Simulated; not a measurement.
Problem. Coulomb parameter of the 5f shell of the plutonium ion Pu2+ in the model configuration [Rn] 5f4.5 6d1.5, as a second difference U = [E(n + 0.5) + E(n - 0.5) - 2 E(n)] / (0.5)^2 with all orbitals relaxed. "Bare": the charge of the atom changes with n. "Screened": the 6d shell takes up the change at fixed total charge, which measures U(5f,5f) + U(6d,6d) - 2 U(5f,6d). Calculated with a radial shooting solver on a logarithmic mesh with Libxc functionals: scalar-relativistic Kohn-Sham, r2SCAN, spin-unpolarised, spherical densities, finite nucleus; meta-GGA in the generalised Kohn-Sham scheme; Fermi nuclear charge, rms radius 5.8948 fm. Estimate both.

Solution. U(bare) = 12.914 eV, U(screened by 6d) = 2.351 eV, against the Slater integral F0(5f,5f) = 19.282 eV with frozen orbitals.

Timing: 5 timed runs behind this took 0.15 to 0.16 s of wall time each (median 0.16 s), on one thread (processor not recorded).
